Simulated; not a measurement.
Reactions of C$_{2}$H$_{4}$Cl$_{2}$Si$_{2}$ (`Cl[SiH2]C#C[SiH2]Cl`).

Isolated molecules relaxed with PBE0-D4/def2-TZVP; ΔE leaves out vibrations. CCSD(T)/CBS is the MP2 limit (def2-TZVPP, def2-QZVPP) plus CCSD(T) − MP2 in def2-TZVPP, frozen cores. This one scheme is used for every species, atoms too. DFT in def2-TZVPP. No spin–orbit coupling; open shells (•) take unrestricted orbitals. Spin–orbit coupling would lower the free atoms: a little for C, Cl, Si. Scalar relativity is left out up to krypton. One conformer a species, not always the lowest.

| reaction | CCSD(T)/CBS(def2) (kcal/mol) |
| --- | --- |
| `Cl[SiH2]C#C[SiH2]Cl` + `F[SiH2]Cl` → `F[SiH](Cl)C#C[SiH2]Cl` + `[SiH3]Cl` | -0.3 |
| `Cl[SiH2]C#C[SiH2]Cl` + CH₄ → `CC#C[SiH2]Cl` + `[SiH3]Cl` | ? |
| `Cl[SiH2]C#C[SiH2]Cl` + `C=C=NC` → `C=C=N[SiH2]Cl` + `CC#C[SiH2]Cl` | -20.3 |
| `Cl[SiH2]C#C[SiH2]Cl` + `CC(C)O[SiH](F)Cl` → `CC(C)O[SiH2]Cl` + `F[SiH](Cl)C#C[SiH2]Cl` | 3.6 |
| `Cl[SiH2]C#C[SiH2]Cl` + `F[CH2][Zn][F]` → `F[SiH2]C#C[SiH2]Cl` + `[F][Zn][CH2]Cl` | -19.6 |
| `Cl[SiH2]C#C[SiH2]Cl` + H₂ → `[SiH3]C#C[SiH2]Cl` + HCl | ? |
| `Cl[SiH2]C#C[SiH2]Cl` + `CO[SiH](F)OC` → `CO[SiH](F)O[SiH2]Cl` + `CC#C[SiH2]Cl` | -40.1 |
| `Cl[SiH2]C#C[SiH2]Cl` → 2 C• + 2 Cl• + 4 H• + 2 Si• | ? |
| `Cl[SiH2]C#C[SiH2]Cl` + `F[C@H]1C[Si@@H]1F` → `F[SiH2]C#C[SiH2]Cl` + `F[C@H]1C[Si@@H]1Cl` | -1.9 |
| `Cl[SiH2]C#C[SiH2]Cl` + H–F → `F[SiH2]C#C[SiH2]Cl` + HCl | -8.7 |

Problem. Fill in the missing values. (Estimate.)

Solution. Computed: `Cl[SiH2]C#C[SiH2]Cl` + CH₄ → `CC#C[SiH2]Cl` + `[SiH3]Cl`: +13.8 kcal/mol; `Cl[SiH2]C#C[SiH2]Cl` + H₂ → `[SiH3]C#C[SiH2]Cl` + HCl: +17.7 kcal/mol; `Cl[SiH2]C#C[SiH2]Cl` → 2 C• + 2 Cl• + 4 H• + 2 Si•: +873.3 kcal/mol.

Largest T1 diagnostic: 0.016, for `F[CH2][Zn][F]`.

Wall times of runs on species here (2 to 15 atoms): PBE0-D4/def2-TZVPP single point (21 runs), 0.05 to 9.5 s each on 2 to 4 threads, plus one NVIDIA H100 GPU for 5 of the runs; PBE0-D4/def2-TZVP vibrational analysis (14 runs), 0.15 s to 5.9 min each on 2 to 4 threads, plus one NVIDIA H100 GPU for one of the runs. They ran on various AMD EPYC, Arm Neoverse and Intel Xeon processors (where recorded). Some hosts and some GPUs were shared, and the program was a development build.
